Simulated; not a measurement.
Results of a calculation; reference values are marked as such.
Lr93+, 10 electrons, occupied as [Ne]. Code: a radial shooting solver on a logarithmic mesh with Libxc functionals. Model: Dirac Kohn-Sham, PBE, spin-unpolarised, spherical densities, finite nucleus; Fermi nuclear charge, rms radius 5.95 fm (estimated from 0.836 A^(1/3) + 0.57 fm).

Unscreened Slater integrals over Kohn-Sham orbitals (hartree). Large and small components are both included. Empty in this configuration: 3s1/2.

integral,value
"F0(2p3/2,2p3/2)",18.888
"F2(2p3/2,2p3/2)",8.9550
"F0(2p3/2,2p1/2)",21.218
"G2(2p3/2,2p1/2)",8.2153
"F0(2p3/2,2s1/2)",19.079
"G1(2p3/2,2s1/2)",10.821
"F0(2p3/2,1s1/2)",25.872
"G1(2p3/2,1s1/2)",3.8468
"F0(2p3/2,3s1/2)",10.153
"G1(2p3/2,3s1/2)",1.0982
"F0(2p1/2,2p1/2)",25.125
"F0(2p1/2,2s1/2)",21.681
"G1(2p1/2,2s1/2)",10.162
"F0(2p1/2,1s1/2)",35.878
"G1(2p1/2,1s1/2)",5.1887
"F0(2p1/2,3s1/2)",10.744
"G1(2p1/2,3s1/2)",1.1106
"F0(2s1/2,2s1/2)",19.694
"F0(2s1/2,1s1/2)",29.517
"G0(2s1/2,1s1/2)",4.3244
"F0(2s1/2,3s1/2)",10.302
"G0(2s1/2,3s1/2)",1.1223
"F0(1s1/2,1s1/2)",84.997
"F0(1s1/2,3s1/2)",12.740
"G0(1s1/2,3s1/2)",1.0434
"F0(3s1/2,3s1/2)",7.8653

Run time: the run behind this took 0.07 s on one thread (processor not recorded).
